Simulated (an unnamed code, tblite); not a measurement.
Cost and result up the ladder for W(SMe2)(CO)5 (C7H6O5SW) (20 atoms). Total charge 0; singlet. Geometry: PBE-D4/def2-SVP.

```
atom   x (Å)   y (Å)   z (Å)
  W1   0.952  -0.268   0.773
  S2  -1.424   0.519   0.062
  C3  -2.144  -0.805  -0.968
  C4  -1.207   1.798  -1.222
  H5  -1.450  -1.086  -1.783
  H6  -3.115  -0.466  -1.378
  H7  -2.305  -1.675  -0.305
  H8  -0.542   1.432  -2.028
  H9  -2.197   2.083  -1.628
 H10  -0.743   2.672  -0.729
 C11   2.783  -0.876   1.323
 O12   3.849  -1.232   1.631
 C13   0.482   0.119   2.749
 O14   0.234   0.332   3.863
 C15   1.383  -0.637  -1.204
 O16   1.606  -0.837  -2.329
 C17   1.660   1.659   0.580
 O18   2.063   2.745   0.474
 C19   0.254  -2.195   0.996
 O20  -0.137  -3.283   1.125
```

The unnamed code on 4 threads of Arm Neoverse V2 on a shared host; xTB runs through tblite. Times are rough, summed over both states, and most runs start from the orbitals of an earlier one. PBE0-D4/def2-SVP serves as the yardstick here, not as an exact answer. The other state is a doublet.

In the def2 sets W takes a core potential; there is no spin–orbit coupling. The xTB rows come from tblite.

Raw xTB energies of ions are shifted by several eV.

```json
{"level": "GFN1-xTB", "functions": "78", "wall time": "-", "vertical IE (eV)": "14.19", "difference from PBE0-D4/def2-SVP (eV)": "6.31"}
{"level": "GFN2-xTB", "functions": "72", "wall time": "-", "vertical IE (eV)": "12.42", "difference from PBE0-D4/def2-SVP (eV)": "4.54"}
{"level": "PBE-D4/def2-SVP", "functions": "248", "wall time": "44 s", "vertical IE (eV)": "7.86", "difference from PBE0-D4/def2-SVP (eV)": "-0.02"}
{"level": "PBE0-D4/def2-SVP", "functions": "248", "wall time": "55 s", "vertical IE (eV)": "7.88", "difference from PBE0-D4/def2-SVP (eV)": "0.00"}
```
